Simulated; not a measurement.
Total energies of Cu(AsH3)(vinyl) (C2H6AsCu) from the program at PBE-D4/def2-TZVPD, gas phase (1 Eh = 27.2114 eV = 2625.5 kJ/mol). The reference geometry is relaxed at PBE0-D4/def2-SVP.

```csv
atom,x (Å),y (Å),z (Å)
Cu1,0.2443,-0.2642,0.0269
As2,1.3218,-0.4248,2.0762
H3,2.2241,0.6915,2.5521
H4,2.2823,-1.5596,2.3513
H5,0.5179,-0.5592,3.3499
C6,-0.6357,-0.1344,-1.6576
C7,-1.5800,0.7643,-1.9808
H8,-0.3781,-0.8371,-2.4685
H9,-1.9383,1.5279,-1.2776
H10,-2.0583,0.7956,-2.9719
```

```
                 state                      geometry  energy (Eh)
      charge 0 singlet                     reference  -3955.53273
     charge -1 doublet                     reference  -3955.52007
     charge -1 doublet  relaxed at PBE0-D4/def2-SVPD  -3955.53623
free Cu atom (doublet)                             –  -1640.24452
free As atom (quartet)                             –  -2235.47048
 free H atom (doublet)                             –     -0.49962
 free C atom (triplet)                             –    -37.79605
```

**Question.** Work out the vertical electron affinity, to the doublet.

**Answer.** E(charge 0 singlet) − E(charge -1 doublet) = -3955.53273 − (-3955.52007) = -0.01266 Eh = -0.34 eV; negative, so the extra electron isn't bound.

**Question.** How much does the charge -1 doublet relax, and what is the adiabatic electron affinity?

**Answer.** Relaxation: -3955.52007 − (-3955.53623) = 0.01616 Eh = 0.44 eV. Adiabatic electron affinity: 0.00350 Eh = 0.10 eV, without zero-point energy. Bonds change on the way (1 lost, 0 formed), so the relaxed form is another species. 

**Question.** What is the binding energy per atom against free atoms?

**Answer.** Atoms: 1 × (-1640.24452) + 1 × (-2235.47048) + 6 × (-0.49962) + 2 × (-37.79605) = -3954.30482 Eh. Binding: -3954.30482 − (-3955.53273) = 1.22791 Eh = 33.41 eV, or 3.34 eV for each of 10 atoms (no zero-point energy, no counterpoise term).

At PBE-D4/def2-TZVPD the highest occupied level of the charge -1 doublet lies above zero (up to 2.16 eV). By energy differences it is unbound by 0.34 eV (vertical, to the charge 0 singlet, at PBE-D4/def2-TZVPD) and held by the finite basis. At PBE-D4/def2-TZVPD the highest occupied level of the relaxed charge -1 doublet lies above zero (up to 1.23 eV). Energy differences put its binding near zero (0.10 eV; each at its own geometry, to the charge 0 singlet, at PBE-D4/def2-TZVPD), which leaves it undecided.

Cost: 3 timed runs behind this (PBE-D4/def2-TZVPD single point; inputs of 10 atoms) took 2.6 to 22 s of wall time each, on 4 threads of Arm Neoverse V2. Launch command: `dft run in.yaml --threads 4 --pin off --events-out ev --progress --plain --max-ram 3916MiB`. The hosts were shared, so the times are rough. The program was a development build.
